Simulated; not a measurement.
`C[O][SnH]([OH])[OH]` and `[CH3][SnH]([OH])[OH]` differ in one atom or group.

PBE0-D4/def2-TZVP geometries, multiplicity 1. Each molecule was computed in one conformer, which needn't be the lowest.

Elements past krypton have def2 core potentials.

| property | `C[O][SnH]([OH])[OH]` |
| --- | --- |
| HOMO–LUMO gap (PBE0/def2-TZVPP) / eV | 7.09 |
| HOMO–LUMO gap (B3LYP/def2-TZVPP) / eV | 6.49 |
| LUMO energy (PBE0/def2-TZVPP) / eV | -0.85 |
| zero-point energy (PBE0-D4/def2-TZVP) / kJ/mol | 195.9 |
| HOMO energy (ωB97M-V/def2-TZVPP) / eV | -10.37 |
| HOMO–LUMO gap (ωB97M-V/def2-TZVPP) / eV | 11.39 |

Question: Give the same properties after the change, and the shifts. (Best estimate.)

Answer: The calculation gave: 
| property | `[CH3][SnH]([OH])[OH]` | shift |
| --- | --- | --- |
| HOMO–LUMO gap (PBE0/def2-TZVPP) / eV | 8.05 | 0.96 |
| HOMO–LUMO gap (B3LYP/def2-TZVPP) / eV | 7.44 | 0.95 |
| LUMO energy (PBE0/def2-TZVPP) / eV | -0.16 | 0.69 |
| zero-point energy (PBE0-D4/def2-TZVP) / kJ/mol | 181.7 | -14.2 |
| HOMO energy (ωB97M-V/def2-TZVPP) / eV | -10.56 | -0.19 |
| HOMO–LUMO gap (ωB97M-V/def2-TZVPP) / eV | 12.05 | 0.66 |

With PBE0 the HOMO falls by 0.27 eV and the LUMO rises by 0.69 eV, so the gap widens by about 0.96 eV. PBE moves the HOMO by -0.26 eV and ωB97M-V by -0.19 eV. The zero-point energy changes by -14.2 kJ/mol with -3 modes.

B3LYP here is the variant with VWN-RPA as its local correlation; programs differ in this.

Positive LUMOs are unbound, so they and the gaps depend on the basis.

Wall-clock times of runs on species here (10 to 11 atoms): PBE0-D4/def2-TZVPP single point (2 runs), 2 to 2.2 s each; B97M-V/def2-TZVPP single point (2 runs), 3.9 to 7.5 s each; PBE0-D4/def2-TZVP relaxation (2 runs), 25 to 83 s each; PBE0-D4/def2-TZVP vibrational analysis (2 runs), 1.7 to 1.8 min each. They ran on 4 threads of Intel Xeon Platinum 8581C (where recorded). Some hosts were shared, so the times are rough. The program was a development build.
